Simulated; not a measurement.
The hassium anion Hs-, 109 electrons, occupied as [Rn] 5f14 6d7 7s2. Method: scalar-relativistic Kohn-Sham, LDA (Slater exchange, Perdew-Wang correlation), spin-polarised, spherical densities, finite nucleus; open shells are filled with parallel spins first (spin-orbit coupling, left out, can overturn this in heavy ions); Fermi nuclear charge, rms radius 5.97 fm (estimated from 0.836 A^(1/3) + 0.57 fm); hard spherical wall at 7 bohr; computed with a radial shooting solver on a logarithmic mesh with Libxc functionals.

Radial electron density D(r) = 4 pi r^2 rho(r):

r (bohr),D(r) (e/bohr),spin D(r)
0.000857,46.18,0.00000540
0.0009977,54.19,0.00000598
0.001161,63.21,0.00000642
0.001363,73.81,0.00000657
0.001587,84.86,0.00000617
0.001847,96.72,0.00000488
0.00215,109.1,0.00000213
0.002503,121.8,-0.00000289
0.002914,134.1,-0.0000114
0.003393,145.4,-0.0000251
0.00395,155.1,-0.0000464
0.004598,162.3,-0.0000785
0.005353,166.3,-0.000125
0.006232,166.7,-0.000191
0.007255,163.5,-0.000280
0.008514,157.0,-0.000398
0.009911,149.6,-0.000522
0.01154,143.4,-0.000625
0.01343,141.4,-0.000633
0.01564,146.3,-0.000397
0.0182,159.2,0.000354
0.02119,178.7,0.00207
0.02467,200.5,0.00542
0.02872,217.6,0.0113
0.03344,223.6,0.0206
0.03893,215.4,0.0340
0.04532,197.6,0.0509
0.05276,181.0,0.0685
0.06191,178.0,0.0818
0.07207,192.6,0.0817
0.0839,213.5,0.0633
0.09768,221.3,0.0294
0.1137,204.6,-0.00355
0.1324,172.7,-0.00948
0.1541,150.2,0.0287
0.1794,152.5,0.0951
0.2089,167.3,0.138
0.2431,166.8,0.111
0.2831,138.3,0.0335
0.3295,98.17,0.000647
0.3836,71.77,0.0883
0.4502,66.19,0.251
0.5241,67.91,0.304
0.6101,62.98,0.172
0.7103,50.93,-0.0147
0.8269,38.01,-0.00937
0.9626,28.05,0.322
1.121,20.84,0.880
1.305,15.21,1.42
1.519,10.74,1.71
1.768,7.457,1.70
2.058,5.227,1.44
2.396,3.711,1.08
2.812,2.548,0.704
3.274,1.694,0.416
3.811,1.035,0.216
4.437,0.5585,0.0959
5.165,0.2426,0.0336
6.013,0.06170,0.00702

D(r) has 5 maxima, at r = 0.00585, 0.0329, 0.0954, 0.226, 0.520 bohr, and minima at 0.0131, 0.0585, 0.163, 0.440 bohr, inside which lie 1.79, 10.56, 30.21, 63.07 electrons.

The run behind this needed 0.49 s of wall time on one thread (processor not recorded).
